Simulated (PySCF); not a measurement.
Ranking problems on computed properties.

Species are written as SMILES; each is one conformer at its optimised geometry, gas phase, non-relativistic unless stated; the electronic structure was computed with PySCF and density fitting.

The conformers computed, where there is a choice (atom-mapped SMILES and torsion angles):
- `[CH2:1]=[CH:2][O:3][SiH2:4][CH2:5][C:6]([CH3:7])=[O:8]`: C1–C2–O3–Si4 -3°, C2–O3–Si4–C5 -68°, O3–Si4–C5–C6 -173°, Si4–C5–C6–C7 -96°
- `[CH3:1][O:2][CH2:3][C@H:4]1[CH:5]=[CH:6][C:7]1=[O:8]`: C1–O2–C3–C4 178°, O2–C3–C4–C5 79°
- `[CH3:1][O:2][C@:3]1([C:4]([CH3:5])=[O:6])[CH2:7][SiH2:8]1`: C1–O2–C3–C4 82°, O2–C3–C4–C5 11°
- `[SiH3:1][CH2:2][CH2:3][SiH2:4][Cl:5]`: Si1–C2–C3–Si4 70°, C2–C3–Si4–Cl5 46°
- `[CH3:1][O:2][c:3]1[cH:4][cH:5][c:6]([Cl:7])[cH:8][cH:9]1`: C1–O2–C3–C4 180°
- `[CH:1]#[C:2][Si@@H:3]([F:4])[C:5]([F:6])([F:7])[F:8]`: C2–Si3–C5–F6 -178°
- `[CH3:1][C:2](=[O:3])[O:4][C:5](=[O:6])[CH2:7][C:8]#[N:9]`: C1–C2–O4–C5 177°, C2–O4–C5–O6 6°, O4–C5–C7–C8 51°

Question: Rank by HOMO energy, highest first (wB97X-D/def2-SVPD at GFN2-xTB geometries).
A. `CC1=COC=C(C)O1`
B. `CO[C@]1(C(C)=O)C[SiH2]1`
C. `COc1ccc(Cl)cc1`
D. `COC[C@H]1C=CC1=O`
E. `C#C[Si@@H](F)C(F)(F)F`
F. `[SiH3]CC[SiH2]Cl`
G. `O=C(C)C[SiH2]OC=C`

Answer: A (-7.21 eV), C (-8.24 eV), B (-8.46 eV), G (-9.08 eV), D (-9.32 eV), F (-10.22 eV), E (-11.01 eV).

By how much do the two ends of that ranking differ?

By 3.80 eV, between `CC1=COC=C(C)O1` and `C#C[Si@@H](F)C(F)(F)F`.

Question: Rank by HOMO–LUMO gap, highest first (wB97X-D/def2-SVPD at GFN2-xTB geometries).
A. `COC1=CC=C(Cl)C=C1`
B. `[SiH3]CC[SiH2]Cl`
C. `C1=C[C@@H](C1=O)COC`
D. `C(C(=O)OC(C)=O)C#N`
E. `C(F)(F)(F)[Si@@H](C#C)F`

Answer: B (12.02 eV), E (11.43 eV), D (10.62 eV), C (9.52 eV), A (9.38 eV).

Question: Rank by electronic spatial extent ⟨r²⟩ about the centre of nuclear charge, lowest first (wB97X-D/def2-SVPD at GFN2-xTB geometries).
A. `F[Si@@H](C(F)(F)F)C#C`
B. `COC[C@H]1C=CC1=O`
C. `C(=C)O[SiH2]CC(=O)C`
D. `CC1=COC=C(C)O1`
E. `[SiH3]CC[SiH2]Cl`
F. `COc1ccc(Cl)cc1`
G. `CC(=O)OC(=O)CC#N`

Answer: D (959 bohr²), A (1091 bohr²), E (1146 bohr²), B (1169 bohr²), G (1272 bohr²), C (1595 bohr²), F (1735 bohr²).

Question: Rank by smallest rotational constant, lowest first (GFN2-xTB).
A. `C([C@H]1C=CC1=O)OC`
B. `CO[C@]1(C(C)=O)C[SiH2]1`
C. `C=CO[SiH2]CC(C)=O`
D. `CC1=COC=C(C)O1`
E. `CC(=O)OC(=O)CC#N`
F. `[SiH2](Cl)CC[SiH3]`

Answer: C (0.724 GHz), E (0.875 GHz), A (0.984 GHz), F (1.079 GHz), B (1.151 GHz), D (1.255 GHz).

By how much do the two ends of that ranking differ?

By 0.531 GHz, between `CC1=COC=C(C)O1` and `C=CO[SiH2]CC(C)=O`.

Question: Rank by static isotropic polarisability, highest first (wB97X-D/def2-SVPD at GFN2-xTB geometries).
A. `COc1ccc(Cl)cc1`
B. `C1=C(OC(=CO1)C)C`
C. `CC(=O)OC(=O)CC#N`
D. `C#C[Si@@H](F)C(F)(F)F`
E. `[SiH3]CC[SiH2]Cl`
F. `C=CO[SiH2]CC(=O)C`
G. `CO[C@]1(C(C)=O)C[SiH2]1`

Answer: A (99.8 au), G (94.3 au), F (90.9 au), E (89.1 au), B (75.4 au), C (70.4 au), D (59.8 au).

Question: Rank by lowest singlet excitation, highest first (TDDFT wB97X-D/def2-SVPD at GFN2-xTB geometries).
A. `[SiH3]CC[SiH2]Cl`
B. `C#C[Si@@H](F)C(F)(F)F`
C. `O(C)c1ccc(Cl)cc1`
D. `COC[C@H]1C=CC1=O`
E. `CC1=COC=C(C)O1`

Answer: A (7.60 eV), B (5.92 eV), C (5.03 eV), E (4.42 eV), D (3.99 eV).

Run times: 8 timed runs behind this (TDDFT wB97X-D/def2-SVPD; inputs of 10 to 18 atoms) took 29 s to 3.3 min of wall time each (median 60 s), on one thread of various Arm Neoverse and Intel Xeon processors (where recorded). Some hosts were shared, so the times are rough.
